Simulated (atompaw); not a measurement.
# u(r) = r·R(r): atom against pseudo-atom (No (Z = 102))

Columns: radius, all-electron u(r) and pseudo u(r) of the 6p shell (level -23.93 eV) of nobelium in the configuration [Xe] 4f14 5d10 5f14 6s2 6p6 6d0 7s1.75 7p0.25; PBEsol, non-relativistic, PAW (atompaw) scheme, atompaw 4.2.0.5.

```csv
r (bohr),all-electron,pseudo
0.115,-0.2147,0.0079
0.231,0.3019,0.0317
0.346,0.0470,0.0697
0.462,-0.3696,0.1207
0.577,-0.4472,0.1814
0.692,-0.2494,0.2494
0.808,0.0569,0.3220
0.923,0.3514,0.3946
1.038,0.5866,0.4644
1.154,0.7519,0.5288
1.269,0.8507,0.5838
1.385,0.8970,0.6279
1.500,0.9031,0.6589
1.615,0.8808,0.6760
1.731,0.8390,0.6791
1.846,0.7858,0.6687
1.962,0.7255,0.6459
2.077,0.6632,0.6131
2.192,0.6011,0.5725
2.308,0.5405,0.5261
2.423,0.4837,0.4775
2.538,0.4308,0.4287
2.654,0.3818,0.3813
2.769,0.3376,0.3376
2.885,0.2975,0.2975
3.000,0.2618,0.2618
```

Q: How many radial nodes do the two functions have?

A: The all-electron 6p function has n − l − 1 = 4 (the table is too coarse to show those close to the nucleus); the pseudo-wave has 0, since the states of the same l below it are removed with the core.

Q: Where does each function peak?

A: Outermost all-electron maximum near 1.50 bohr, pseudo maximum near 1.73 bohr (to the table’s step).

Q: Is the pseudo-wave norm-conserving?

A: No, it belongs to a PAW set: the norm inside the radius is not constrained, and the difference is carried by the augmentation charge.

Timing: the atompaw run behind this needed 1.5 s (wall time) on one thread (processor not recorded).
